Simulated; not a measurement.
**Nudged elastic band run: CH9AlN2SSi**

input.yaml

```yaml
crystal:
  periodic: [false, false, false]
  atoms:
    - { symbol: "N", position_ang: [-2.671803, -0.450423, 0.074831] }
    - { symbol: C, position_ang: [-1.576784, 0.441849, 0.404512] }
    - { symbol: Si, position_ang: [0.074123, -0.371309, -0.088252] }
    - { symbol: S, position_ang: [0.079499, -2.229649, 1.186313] }
    - { symbol: "N", position_ang: [1.485032, 0.638242, 0.221183] }
    - { symbol: Al, position_ang: [2.738778, 1.186165, -0.947343] }
    - { symbol: H, position_ang: [-2.64117, -1.366932, 0.477848] }
    - { symbol: H, position_ang: [-3.588513, -0.048547, 0.057732] }
    - { symbol: H, position_ang: [-1.659714, 1.345716, -0.196276] }
    - { symbol: H, position_ang: [-1.53919, 0.764834, 1.450969] }
    - { symbol: H, position_ang: [0.119566, -0.753363, -1.520748] }
    - { symbol: H, position_ang: [1.056555, -2.949349, 0.568242] }
    - { symbol: H, position_ang: [1.608819, 0.910849, 1.184256] }
    - { symbol: H, position_ang: [3.913471, 2.096504, -0.383343] }
    - { symbol: H, position_ang: [2.579631, 0.734713, -2.460424] }
basis:
  gaussian: { orbitals: "6-31G" }
hamiltonian:
  xc: { name: BHLYP }
neb:
  order_check: false
  images: 5
  f_tol: 0.05
  max_iterations: 42
  initial_path: idpp
  final_atoms:
    - { symbol: "N", position_ang: [-2.48581896, -0.6841387, 0.60059301] }
    - { symbol: C, position_ang: [-1.70489329, 0.53099812, 0.45332834] }
    - { symbol: Si, position_ang: [-0.20046555, 0.11606705, -0.63712561] }
    - { symbol: S, position_ang: [0.98148342, -1.52085406, 0.50135926] }
    - { symbol: "N", position_ang: [1.17185442, 1.18230901, -0.6641271] }
    - { symbol: Al, position_ang: [2.76902534, 0.38350577, -0.14081733] }
    - { symbol: H, position_ang: [-2.06708232, -1.41602102, 1.14136126] }
    - { symbol: H, position_ang: [-3.46765311, -0.576162, 0.76040379] }
    - { symbol: H, position_ang: [-2.30317501, 1.27306776, -0.07313549] }
    - { symbol: H, position_ang: [-1.38107578, 0.9928594, 1.38913148] }
    - { symbol: H, position_ang: [-0.64379361, -0.51617473, -1.91023757] }
    - { symbol: H, position_ang: [1.12908402, -2.48942119, -0.44057136] }
    - { symbol: H, position_ang: [1.07843351, 2.1533729, -0.90281525] }
    - { symbol: H, position_ang: [3.47573336, 0.93515767, 1.17960403] }
    - { symbol: H, position_ang: [3.62664357, -0.41526598, -1.22745147] }
```

Launched with:

```bash
$ dft run input.yaml --threads 1 --pin off --max-ram 2048MiB --backend cpu --events-out ev --progress --plain --runs-dir out
```

Output, in part (warnings, iteration lines, the closing report on the highest movable image, with atoms numbered from 0):

```
NEB end point (image 0): max|allowed force component| = 2.479e-2 eV/Å (the criterion of neb.relax_end_points is 1.000e-2)
NEB end point (image 6): max|allowed force component| = 1.270e-2 eV/Å (the criterion of neb.relax_end_points is 1.000e-2)
NEB iter   1: max|band force component| = 1.055e0 eV/Å  barrier→ = 0.4971 eV  barrier← = 0.3689 eV  Δτ_max = 0.2000 Å  (181 SCF iters)
NEB iter   2: max|band force component| = 8.365e-1 eV/Å  barrier→ = 0.2319 eV  barrier← = 0.1037 eV  Δτ_max = 0.1657 Å  (138 SCF iters)
NEB iter   3: max|band force component| = 4.808e-1 eV/Å  barrier→ = 0.1783 eV  barrier← = 0.0501 eV  CI = image 4  Δτ_max = 0.2000 Å  (137 SCF iters)
NEB iter   4: max|band force component| = 2.716e-1 eV/Å  barrier→ = 0.1575 eV  barrier← = 0.0293 eV  CI = image 4  Δτ_max = 0.2000 Å  (133 SCF iters)
NEB iter   5: max|band force component| = 3.458e-1 eV/Å  barrier→ = 0.1632 eV  barrier← = 0.0350 eV  CI = image 4  Δτ_max = 0.1002 Å  (127 SCF iters)
NEB iter   6: max|band force component| = 3.380e-1 eV/Å  barrier→ = 0.1611 eV  barrier← = 0.0329 eV  CI = image 4  Δτ_max = 0.0980 Å  (131 SCF iters)
NEB iter   7: max|band force component| = 2.255e-1 eV/Å  barrier→ = 0.1590 eV  barrier← = 0.0308 eV  CI = image 4  Δτ_max = 0.0651 Å  (131 SCF iters)
NEB iter   8: max|band force component| = 1.327e-1 eV/Å  barrier→ = 0.1581 eV  barrier← = 0.0299 eV  CI = image 4  Δτ_max = 0.0380 Å  (130 SCF iters)
NEB iter   9: max|band force component| = 9.685e-2 eV/Å  barrier→ = 0.1576 eV  barrier← = 0.0294 eV  CI = image 4  Δτ_max = 0.0333 Å  (122 SCF iters)
NEB iter  10: max|band force component| = 9.606e-2 eV/Å  barrier→ = 0.1574 eV  barrier← = 0.0292 eV  CI = image 4  Δτ_max = 0.0678 Å  (127 SCF iters)
NEB iter  11: max|band force component| = 8.556e-2 eV/Å  barrier→ = 0.1574 eV  barrier← = 0.0292 eV  CI = image 4  Δτ_max = 0.0694 Å  (120 SCF iters)
NEB iter  12: max|band force component| = 1.329e-1 eV/Å  barrier→ = 0.1573 eV  barrier← = 0.0291 eV  CI = image 4  Δτ_max = 0.0345 Å  (124 SCF iters)
NEB iter  13: max|band force component| = 8.232e-2 eV/Å  barrier→ = 0.1573 eV  barrier← = 0.0291 eV  CI = image 4  Δτ_max = 0.0346 Å  (117 SCF iters)
NEB iter  14: max|band force component| = 6.465e-2 eV/Å  barrier→ = 0.1573 eV  barrier← = 0.0291 eV  CI = image 4  Δτ_max = 0.0345 Å  (109 SCF iters)
NEB iter  15: max|band force component| = 4.365e-2 eV/Å  barrier→ = 0.1573 eV  barrier← = 0.0291 eV  CI = image 4  Δτ_max = 0.0000 Å  (247 SCF iters)
Total energy: -29467.63806259 eV, -1082.9157249177 hartree
Atom 0 at    -2.561146    -0.606123     0.476246 Å, force     0.001483     0.001639    -0.001462 eV/Å
Atom 1 at    -1.686688     0.553185     0.477616 Å, force    -0.000874    -0.002941     0.001011 eV/Å
Atom 2 at    -0.127911     0.102696    -0.518319 Å, force    -0.000600    -0.001864     0.000036 eV/Å
Atom 3 at     0.831273    -1.737420     0.445322 Å, force    -0.000226     0.001152     0.000431 eV/Å
Atom 4 at     1.246313     1.164157    -0.324885 Å, force    -0.000394     0.000693     0.000755 eV/Å
Atom 5 at     2.912866     0.409445    -0.285680 Å, force    -0.000504    -0.000345    -0.000678 eV/Å
Atom 6 at    -2.218948    -1.415284     0.958006 Å, force    -0.000210    -0.000427    -0.000057 eV/Å
Atom 7 at    -3.536831    -0.435574     0.620031 Å, force    -0.000260    -0.000053     0.001472 eV/Å
Atom 8 at    -2.184726     1.369977    -0.042005 Å, force     0.000256     0.000280    -0.001077 eV/Å
Atom 9 at    -1.412379     0.926355     1.467951 Å, force    -0.000090     0.000858    -0.000016 eV/Å
Atom 10 at    -0.482095    -0.310484    -1.902844 Å, force     0.000267     0.000609    -0.000267 eV/Å
Atom 11 at     0.775059    -2.653098    -0.558698 Å, force    -0.000322     0.000532    -0.000352 eV/Å
Atom 12 at     1.097786     2.130068    -0.091350 Å, force     0.000810    -0.000381    -0.000195 eV/Å
Atom 13 at     3.945694     0.995025     0.778427 Å, force     0.000437     0.000243     0.000428 eV/Å
Atom 14 at     3.380031    -0.543624    -1.470318 Å, force     0.000228     0.000004    -0.000031 eV/Å
Dipole moment:    -0.598793     0.362010    -0.012355 e Å
```

The run converged. A vibrational analysis at the climbing image gives one clearly imaginary mode, 93i cm⁻¹: a first-order saddle point. Limits of this set-up: no polarisation functions.

Final band (atoms are numbered from 1 in the order of the input):

```csv
image,path coordinate (Å),energy (eV),dihedral C2–Si3–N5–Al6 (°)
0,0.00,0.000,-123
1,1.20,0.015,-146
2,2.41,0.029,-169
3,3.61,0.072,163
4,4.82,0.157,142
5,5.43,0.136,132
6,6.05,0.128,121
```

Time of the run: 10 min on 1 thread of Arm Neoverse V1, on a shared host, peak memory 0.23 GiB.
